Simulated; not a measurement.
Species: the dubnium ion Db+. Configuration: [Rn] 5f13 6d2 7s2 7p1 (not the ground configuration).

Calculated with a radial shooting solver on a logarithmic mesh with Libxc functionals: scalar-relativistic Kohn-Sham, r2SCAN, spin-polarised, spherical densities, finite nucleus; open shells are filled with parallel spins first (spin-orbit coupling, left out, can overturn this in heavy ions); meta-GGA in the generalised Kohn-Sham scheme; Fermi nuclear charge, rms radius 5.96 fm (estimated from 0.836 A^(1/3) + 0.57 fm).

Energy parts (eV):
total: -1073538.30
kinetic: 1351351.62
electron-nucleus: -2797058.95
Hartree: 388559.07
exchange-correlation: -16390.04

Orbitals (lengths in bohr, moments of r in powers of bohr; r(max) is where P^2 peaks):
orbital,occ.,eigenvalue (eV),r(max)
1s up,1,-161814.7,0.006211
1s down,1,-161814.7,0.006211
2s up,1,-31993.64,0.03878
2s down,1,-31993.56,0.03878
2p up,3,-25075.77,0.03476
2p down,3,-25075.70,0.03476
3s up,1,-8442.705,0.1111
3s down,1,-8442.416,0.1111
3p up,3,-6572.092,0.1175
3p down,3,-6571.771,0.1175
3d up,5,-5271.903,0.09694
3d down,5,-5271.620,0.09694
4s up,1,-2339.253,0.2463
4s down,1,-2339.076,0.2463
4p up,3,-1730.582,0.2700
4p down,3,-1730.478,0.2700
4d up,5,-1232.674,0.2725
4d down,5,-1232.528,0.2725
4f up,7,-746.6593,0.2319
4f down,7,-746.3779,0.2319
5s up,1,-577.2260,0.4974
5s down,1,-576.3648,0.4973
5p up,3,-380.2788,0.5608
5p down,3,-379.2218,0.5607
5d up,5,-204.6820,0.6203
5d down,5,-203.5407,0.6201
5f up,7,-42.8276,0.7164
5f down,6,-41.5629,0.7161
6s up,1,-102.9538,1.019
6s down,1,-101.6741,1.018
6p up,3,-53.9959,1.234
6p down,3,-52.2999,1.230
6d up,2,-15.3713,1.680
6d down,0,-13.2816,1.672
7s up,1,-16.7819,2.440
7s down,1,-14.9284,2.468
7p up,1,-8.5108,3.283
7p down,0,-6.7370,3.218

The highest occupied level is 7p up at -8.511 eV. The configuration is held as typed, so some empty levels lie below it. The density falls to 0.001 e/bohr^3 at r = 4.80 bohr. Spin moment in Bohr magnetons: 4. The electron density at the nucleus is 2.136e+07 e/bohr^3 (large components only). Summed over all electrons, <r^2> = 81.27 bohr^2, which gives a Langevin (diamagnetic) susceptibility term of -64.4 x 10^-6 cm^3/mol. The spin density at the nucleus is -31.74 e/bohr^3 (1s -0.63, 2s -5.19, 3s -13.69, 4s 26.40, 5s -45.35, 6s -40.84, 7s 47.55).

Time and hardware: the calculation behind this took 0.38 s of wall time on one thread (processor not recorded).
